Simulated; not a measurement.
Isolated molecules relaxed with PBE0-D4/def2-TZVP; ΔE leaves out vibrations. CCSD(T)/CBS adds triple-zeta CCSD(T) − MP2 to the extrapolated MP2 energy (def2 sets, frozen cores). DFT in def2-TZVPP. B3LYP here is the variant with VWN-RPA as its local correlation; programs differ in this. For Br, Ge outer-core shells are correlated without core-valence functions, which leaves a few kJ/mol of doubt a bond. Scalar relativity is left out up to krypton.

Reaction (formal exchange of groups at the Si–F bond): `F[SiH2][AlH2]` + `C[CH]([GeH3])Br` → `[AlH2][SiH2][GeH3]` + `CC(F)Br`

```csv
level,ΔE (kJ/mol),difference from CCSD(T)/CBS
PBE-D4,110.3,-36.3
B3LYP-D4,131.2,-15.4
ωB97M-V,135.0,-11.6
HF/def2-TZVPP,147.3,0.7
CCSD/def2-TZVPP,143.4,-3.2
HF/def2-QZVPP,150.1,3.5
MP2/def2-QZVPP,159.5,12.9
SCS-MP2/def2-QZVPP,159.0,12.4
HF/CBS(def2),150.5,3.9
MP2/CBS(def2),160.9,14.3
CCSD(T)/CBS,146.6,0
```

Largest T1 diagnostic among the species: 0.012.

From PBE to PBE0 (25 % exact exchange), in def2-TZVPP and without D4, ΔE moves by +8.1 kJ/mol.

CCSD(T)/CBS has its own doubt, a few kJ/mol and more with outer-core shells, so smaller differences from it don't rank the levels.

Wall times of runs on species here (7 to 11 atoms): PBE-D4/def2-TZVPP single point (4 runs), 1.8 to 4 s each; PBE0-D4/def2-TZVP vibrational analysis (3 runs), 54 s to 2.7 min each. They ran on 2 threads of various AMD EPYC and Arm Neoverse processors (where recorded). Some hosts were shared with other jobs. The program was a development build.
